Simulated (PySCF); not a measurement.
Someone meant to run HF/6-31G*, TDA (PySCF) on C₃H₂N (SMILES [CH]=CC#N), doublet (typed; the unrestricted solution is spin-contaminated), geometry from GFN2-xTB.

PySCF was given this input:
```python
from pyscf import gto, scf, tdscf

mol = gto.Mole()
mol.atom = '''
    C    -0.113138   -1.673188    0.009367
    C     0.548551   -0.556984   -0.005074
    C    -0.072797    0.716799   -0.002318
    H     0.061678   -2.721787    0.011804
    H     1.644219   -0.484411   -0.020722
    N    -0.554513    1.755205   -0.000419
'''
mol.basis = 'sto-3g'
mol.charge = 0
mol.spin = 1
mol.verbose = 3
mol.build()

mf = scf.UHF(mol)
mf.kernel()
td = mf.TDA()
td.nstates = 5
td.kernel()
td.analyze()
```

It wrote (shortened):

```
SCF not converged.
SCF energy = -166.956433904434 after 50 cycles  <S^2> = 1.1279208  2S+1 = 2.3476975

WARN: Ground state SCF is not converged

Excitation energies (eV)
[3.55905625 5.71592631 6.26860618 7.08359889 7.74710245]

** Excitation energies and oscillator strengths **
Excited State   1:      3.55906 eV    348.36 nm  f=0.0006
Excited State   2:      5.71593 eV    216.91 nm  f=0.0079
Excited State   3:      6.26861 eV    197.79 nm  f=0.0084
Excited State   4:      7.08360 eV    175.03 nm  f=0.0011
Excited State   5:      7.74710 eV    160.04 nm  f=0.0001
```

### Question
Why isn't this the intended calculation, and what should change?

### Answer
A minimal basis was used for excited states. The run doesn't converge: `WARN: Ground state SCF is not converged`. Mend: 6-31G*.
```diff
 '''
-mol.basis = 'sto-3g'
+mol.basis = '6-31g*'
 mol.charge = 0
```
The mended run converges to -169.12228 Eh.
